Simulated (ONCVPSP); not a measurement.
plutonium, ONCV: configuration errors across variants

ONCVPSP 4.0.1 input, shortened (lines: element, Z, core and valence counts, functional; n l f; lmax; l rc ep ncon nbas qcut; lloc lpopt rc5 dvloc0; l nproj debl; icmod fcfact rcfact), PBEsol, fully relativistic:

```
  Pu 94.00   13    4  -116133      upf
    1    0    2.00
    2    0    2.00
    2    1    6.00
    3    0    2.00
    3    1    6.00
    3    2   10.00
    4    0    2.00
    4    1    6.00
    4    2   10.00
    4    3   14.00
    5    0    2.00
    5    1    6.00
    5    2   10.00
    5    3    6.00
    6    0    2.00
    6    1    6.00
    7    0    1.00
    3
    0    2.65    0.00    4    8    5.40
    1    2.55    0.00    4    7    5.70
    2    2.25    0.05    5    9    4.10
    3    1.80    0.00    4    9    7.70
    4    5    1.25   -1.00
    0    2    0.80
    1    2    1.20
    2    3    3.80
    3    1    2.10
    3    4.00    1.20
```

Open shells are filled in proportion to 2j + 1.

All-electron excitation energies from the reference (eV): (1) 5f6 6s2 6p6 7s2 -6.381; (2) 5f6 6s2 6p6 7s0 11.664; (3) 5f5 6s2 6p6 7s0 33.118; (4) 5f5 6s2 6p6 6d1 7s1 2.227.

A true bound ghost makes a file unfit for plane-wave use even where its test errors are small: the radial tests pick states by their node count and pass the ghost by.

Errors AE − PS in meV (a dash: test not solved or not reliable):

```tsv
change	(1)	(2)	(3)	(4)	bound ghosts	GHOST(+) flags above zero
base	-2.0	+0.4	+52	+59	s, p3/2	d5/2, p1/2, d3/2
core correction Teter function, fcfact 4, rcfact 0.96	-2.0	+0.5	+57	+68	s, p3/2	d5/2, p1/2, d3/2
core correction Teter function, fcfact 4, rcfact 1.12	-2.0	+0.4	+54	+62	s, p3/2	d5/2, p1/2, d3/2
core correction Teter function, fcfact 4, rcfact 1.26	-2.1	+0.3	+51	+57	s, p3/2	d5/2, p1/2, d3/2
core correction Teter function, fcfact 4, rcfact 1.52	-2.3	-0.5	+44	+48	s, p3/2	d5/2, p1/2, d3/2
core correction Teter function, fcfact 4, rcfact 1.62	-2.6	-1.6	+35	+46	s, p3/2	d5/2, p1/2, d3/2
core correction Teter function, fcfact 4, rcfact 1.72	-3.2	-4.8	+16	+44	s, p3/2	d5/2, p1/2, d3/2
core correction Teter function, fcfact 4, rcfact 1.92	-8.3	-27	-73	+38	s, p3/2	d5/2, p1/2, d3/2
core correction Teter function, fcfact 4, rcfact 2.06	-18	-65	-179	+33	s, p3/2	d5/2, p1/2, d3/2
```

Give the same row for: core correction Teter function, fcfact 4, rcfact 1.34.

-2.1, +0.2, +49, +54; bound ghosts: s, p3/2; GHOST(+) flags above zero: d5/2, p1/2, d3/2.

Cost: 10 timed runs behind this took 17 to 18 s of wall time each (median 17 s), on one thread (processor not recorded).
